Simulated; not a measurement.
A set of 12 reactions (substitution), with CCSD(T)/CBS values in kJ/mol:

```
                                                                                 reaction     ΔE
                                          `C/C=C\[SiH2]Cl` + NH₃ → `N/C=C/[SiH2]Cl` + CH₄  -11.0
                                            `CCCCC(C)Cl` + `C=C=N` → `C=C=NC` + `CCCCCCl`   33.0
                                 `CCOC(C)F` + `C[NH][InH2]` → `C[N](C)[InH2]` + `COC(C)F`   38.0
                                   `[BH2][GaH][CH2]CCl` + HI → `ClCI` + `[BH2][GaH][CH3]`   24.9
                                             `FC(Cl)O[SiH3]` + NH₃ → `NC(F)O[SiH3]` + HCl  -27.3
                     `C/N=C/OC` + `[OH][Ga]([SH])[SH]` → `C[O][Ga]([SH])[SH]` + `C/N=C/O`   14.1
                                                  `COC[SiH2]C` + NH₃ → `COCN` + `C[SiH3]`   25.1
      `[CH3][In]([CH3])[O][SiH3]` + `[NH2][InH2]` → `C[NH][InH2]` + `[CH3][InH][O][SiH3]`   75.4
                                                     `C=C(F)OC` + HCl → `C=C(Cl)OC` + H–F   -6.3
                                                    `NC(N)(N)S` + H–F → `NC(N)(N)F` + H₂S  -11.8
`CC(C)[CH2][Ge]([Cl])([Cl])[Cl]` + `NB(O)F` → `CC(C)OB(N)F` + `[CH3][Ge]([Cl])([Cl])[Cl]`   25.5
                                      `C=C(F)OC` + `C[SiH2]BN` → `CNB[SiH2]C` + `C=C(O)F`  -20.1
```

Gas-phase electronic energies from the program, PBE0-D4/def2-TZVP geometries. CCSD(T)/CBS adds triple-zeta CCSD(T) − MP2 to the extrapolated MP2 energy (def2 sets, frozen cores). This one scheme is used for every species. Double bonds are as drawn, so ΔE can hold a change between cis and trans. DFT in def2-TZVPP. B3LYP here is the variant with VWN-RPA as its local correlation; programs differ in this. Elements past krypton have def2 core potentials. For Ga, Ge, I, In outer-core shells are correlated without core-valence functions, which leaves a few kJ/mol of doubt a bond. Scalar relativity is left out up to krypton. Each species was taken in one conformer, which may not be the lowest. Close contacts that the SMILES don't draw, and that count in the energies: Cl···Ga 2.80 Å in `[BH2][GaH][CH2]CCl`.

Question: Give the mean, mean absolute and largest difference (level minus CCSD(T)/CBS, kJ/mol) for: PBE-D4, r2SCAN-D4, PBE0-D4, B3LYP-D4, PBE, PBE0, SCS-MP2/def2-TZVPP, CCSD/def2-TZVPP, CCSD(T)/def2-TZVPP, HF/def2-QZVPP, MP2/def2-QZVPP, SCS-MP2/def2-QZVPP, MP2/CBS(def2), CCSD/CBS(def2). (Best estimate.)

Answer: The calculation gave: 
| level | mean | mean absolute | largest |
| --- | --- | --- | --- |
| PBE-D4 | -3.1 | 5.1 | -16.2 |
| r2SCAN-D4 | -2.7 | 6.3 | -17.3 |
| PBE0-D4 | -2.6 | 4.8 | -13.4 |
| B3LYP-D4 | -3.5 | 6.3 | -12.8 |
| PBE | -5.0 | 7.6 | -19.2 |
| PBE0 | -4.3 | 6.8 | -16.2 |
| SCS-MP2/def2-TZVPP | -1.4 | 2.3 | -5.7 |
| CCSD/def2-TZVPP | -1.4 | 5.0 | -13.2 |
| CCSD(T)/def2-TZVPP | -0.8 | 3.4 | -7.6 |
| HF/def2-QZVPP | -7.5 | 15.9 | -41.0 |
| MP2/def2-QZVPP | 0.9 | 3.8 | 10.6 |
| SCS-MP2/def2-QZVPP | -1.0 | 1.5 | -3.8 |
| MP2/CBS(def2) | 1.3 | 5.0 | 13.6 |
| CCSD/CBS(def2) | -0.7 | 1.9 | -5.6 |

The largest T1 diagnostic in the set is 0.017, for `C[N](C)[InH2]` (customary mark 0.02).

CCSD(T)/CBS is a level of theory with its own doubt, and the functionals carry their triple-zeta basis error, so these figures describe this set and don't rank the functionals.

Wall times of runs on species here (2 to 20 atoms): PBE-D4/def2-TZVPP single point (42 runs), 0.2 to 15 s each on 2 to 5 threads, plus one NVIDIA H100 GPU for 5 of the runs; B3LYP-D4/def2-TZVPP single point (42 runs), 0.25 to 14 s each on 2 to 5 threads, plus one NVIDIA H100 GPU for 5 of the runs; r2SCAN-D4/def2-TZVPP single point (42 runs), 0.45 to 16 s each on 2 to 5 threads, plus one NVIDIA H100 GPU for 5 of the runs; MP2/def2-QZVPP single point (31 runs), 3.9 to 53 s each on 2 to 5 threads, plus one NVIDIA H100 GPU for 7 of the runs; PBE0-D4/def2-TZVP relaxation (42 runs), 0.6 to 80 s each on 2 to 5 threads, plus one NVIDIA H100 GPU for 7 of the runs; PBE0-D4/def2-TZVP vibrational analysis (35 runs), 1.2 s to 5.6 min each on 2 to 4 threads, plus one NVIDIA H100 GPU for 3 of the runs. They ran on various AMD EPYC, Arm Neoverse and Intel Xeon processors (where recorded). Some hosts and some GPUs were shared, so the times are rough. The program was a development build.
